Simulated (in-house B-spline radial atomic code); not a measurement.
Successive ionisation energies of fermium; each step leads to the configuration of the next row (after the last: [Ar] 3d2). Dirac energy differences include first-order Breit, QED and recoil terms. NIST's values go from ground level to ground level; the uncertainty of those that are theory runs from under 0.1 % in few-electron ions to several per cent in heavy many-electron ones. Computed with a radial B-spline atomic code at the basis-set limit: Dirac-Hartree-Fock, average of the configuration, finite nuclei.

| ion | configuration | ionisation energy (eV) | tabulated value (eV) | tabulated kind | computed minus tabulated (eV) | highest orbital | largest mean radius (bohr) |
| --- | --- | --- | --- | --- | --- | --- | --- |
| Fm62+ | [Kr] 4d2 | 4102.9 | 4160 | tabulated theory | -57 | 4d5/2 | 0.28011 |
| Fm63+ | [Kr] 4d1 | 4189.0 | 4245 | tabulated theory | -56 | 4d5/2 | 0.27904 |
| Fm64+ | [Ar] 3d10 4s2 4p6 | 4747.4 | 4586 | tabulated theory | 161 | 4p3/2 | 0.27798 |
| Fm65+ | [Ar] 3d10 4s2 4p5 | 4833.2 | 4670 | tabulated theory | 163 | 4p3/2 | 0.27675 |
| Fm66+ | [Ar] 3d10 4s2 4p4 | 4919.5 | 4760 | tabulated theory | 159 | 4p3/2 | 0.27567 |
| Fm67+ | [Ar] 3d10 4s2 4p3 | 5006.2 | 4840 | tabulated theory | 166 | 4p3/2 | 0.2746 |
| Fm68+ | [Ar] 3d10 4s2 4p2 | ? | ? | tabulated theory | ? | ? | ? |
| Fm69+ | [Ar] 3d10 4s2 4p1 | ? | ? | tabulated theory | ? | ? | ? |
| Fm70+ | [Ar] 3d10 4s2 | 5763.5 | 5760 | tabulated theory | 4 | 4s1/2 | 0.25142 |
| Fm71+ | [Ar] 3d10 4s1 | 5859.9 | 5860 | tabulated theory | 0 | 4s1/2 | 0.2505 |
| Fm72+ | [Ar] 3d10 | 9307.2 | 9200 | tabulated theory | 107 | 3d5/2 | 0.1367 |
| Fm73+ | [Ar] 3d9 | 9499.6 | 9370 | tabulated theory | 130 | 3d5/2 | 0.13612 |
| Fm74+ | [Ar] 3d8 | 9693.5 | 9570 | tabulated theory | 124 | 3d5/2 | 0.13554 |
| Fm75+ | [Ar] 3d7 | ? | ? | tabulated theory | ? | ? | ? |
| Fm76+ | [Ar] 3d6 | 10086.3 | 9970 | tabulated theory | 116 | 3d5/2 | 0.13441 |
| Fm77+ | [Ar] 3d5 | 10285.2 | 10160 | tabulated theory | 125 | 3d5/2 | 0.13384 |
| Fm78+ | [Ar] 3d4 | 10485.6 | 10660 | tabulated theory | -174 | 3d5/2 | 0.13328 |
| Fm79+ | [Ar] 3d3 | 10687.7 | 10860 | tabulated theory | -172 | 3d5/2 | 0.13272 |

Question: Fill in the row of Fm68+.

Answer: ionisation energy (eV): 5093.5; tabulated value (eV): 5420; computed minus tabulated (eV): -326; highest orbital: 4p3/2; largest mean radius (bohr): 0.27355.

Question: Fill in the row of Fm69+.

Answer: ionisation energy (eV): 5181.2; tabulated value (eV): 5510; computed minus tabulated (eV): -329; highest orbital: 4p3/2; largest mean radius (bohr): 0.2725.

Question: Fill in the row of Fm75+.

Answer: ionisation energy (eV): 9889.1; tabulated value (eV): 9770; computed minus tabulated (eV): 119; highest orbital: 3d5/2; largest mean radius (bohr): 0.13497.

Question: Where is the largest jump?

Answer: From Fm71+ to Fm72+, by a factor of 1.59 (5859.9 to 9307.2 eV); the highest orbital goes from 4s1/2 to 3d5/2.

Where a p, d or f electron is removed, the computed value is a mean over both j, so it misses the tabulated one by a part of the spin-orbit splitting; averaging over terms and missing correlation add to the gap, relatively most at low charge.

Time and hardware: 19 timed runs behind this took 0.43 to 0.86 s of wall time each (median 0.58 s), on one thread (processor not recorded).
